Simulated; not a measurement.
Computed with an electronic-structure code on PBE0-D4/def2-TZVP structures; ΔE is electronic, products minus reactants. CCSD(T)/CBS is the MP2 limit (def2-TZVPP, def2-QZVPP) plus CCSD(T) − MP2 in def2-TZVPP, frozen cores. This one scheme is used for every species. Each species was taken in one conformer, which may not be the lowest.

Reaction (ligand exchange at the Si–C bond): `C[SiH](O)CS` + `C=C[SiH](O)O` → `C=C[Si@@H](O)O[Si@@H](C)O` + CH₃SH

| species | MP2/def2-TZVPP energy (Eh) |
| --- | --- |
| `C[SiH](O)CS` | -842.77575 |
| `C=C[SiH](O)O` | -519.01685 |
| `C=C[Si@@H](O)O[Si@@H](C)O` | -923.72601 |
| CH₃SH | -438.11556 |

(1) Work out ΔE.

Largest T1 diagnostic among the species: 0.012.

## Answers

(1) ΔE = (-923.72601) + (-438.11556) − (-842.77575) − (-519.01685) = -0.04897 Eh = -128.6 kJ/mol. CCSD(T)/CBS gives -128.4 kJ/mol.

From PBE to PBE0 (25 % exact exchange), in def2-TZVPP and without D4, ΔE moves by −6.5 kJ/mol. In def2-TZVPP, CCSD(T) changes the Hartree–Fock value by +22.6 kJ/mol (the triples alone add +3.5 kJ/mol) and MP2 changes it by +24.0 kJ/mol.

Wall times of runs on species here: CCSD(T)/def2-TZVPP single point (4 runs), 1.4 s to 3.8 min each. They ran on 3 to 4 threads of Arm Neoverse V2 or Intel Xeon 6975P-C (where recorded), plus one NVIDIA H100 GPU for one of the runs. Some shared hosts and GPUs; development build.
